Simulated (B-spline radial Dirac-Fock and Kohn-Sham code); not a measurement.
# Binding energies of No⁵⁰⁺

System: the No⁵⁰⁺ ion, [Kr] 4d10 4f6; nuclear rms radius 5.8989 fm (A = 259).

Calculated with a radial atomic solver, using ΔSCF Dirac-Fock with Breit, self-energy and vacuum polarisation, finite nucleus, configuration average. No correlation. Energies are counted from the vacuum level.

All terms are in eV, carry their sign (relaxation lowers the binding energy) and add up to the binding energy; ⟨r⟩ is the mean radius of the orbital in the initial state.

```
subshell  −ε (Koopmans)  relaxation    Gaunt  retardation      QED  binding energy  ⟨r⟩ (bohr)
       K       152717.4      -86.15  -768.42        74.87  -372.24        151565.4       0.012
      L1        31778.6      -40.51  -100.94         8.34   -66.23         31579.3       0.048
      L2        30816.6      -47.07  -167.42        14.43    -9.08         30607.5       0.038
      L3        24321.3      -38.74  -100.08        25.24    -9.52         24198.2       0.050
      M1        10034.6      -14.86   -22.32         2.00   -15.66          9983.7       0.125
      M2         9596.1      -16.44   -35.65         2.49    -2.68          9543.8       0.116
      M3         8028.6      -13.02   -21.19         5.51    -2.79          7997.1       0.137
      M4         7361.8      -16.17   -16.13         1.64     0.89          7332.0       0.117
      M5         7066.8      -15.05   -11.75         1.79     0.20          7042.0       0.123
      N1         4226.5       -2.92    -6.86         0.70    -4.74          4212.6       0.261
      N2         4021.5       -3.16   -10.55         0.80    -0.78          4007.8       0.256
      N3         3543.7       -2.29    -6.13         1.72    -0.86          3536.1       0.289
      N4         3225.6       -2.65    -4.37         0.51     0.24          3219.3       0.278
      N5         3137.3       -2.37    -3.13         0.57     0.04          3132.4       0.287
    N6,7         2745.9       -3.00    -1.09         0.17     0.21          2742.2       0.265
```

For the deepest level, K (1s), the Breit terms make up -0.458 % of the binding energy, QED -0.246 % and orbital relaxation -0.057 %.

Spin-orbit splittings: 2p 6409.3 eV, 3p 1546.7 eV, 3d 290.0 eV, 4p 471.7 eV, 4d 86.89 eV.

Going to the tabulated ground configuration of the next ion removes an electron from N6,7 (4f), computed at 2742.2 eV. NIST lists 2680 ± 140 eV as the ionisation energy of this species (theoretical), -62.21 eV from the computed value, within the stated uncertainty.
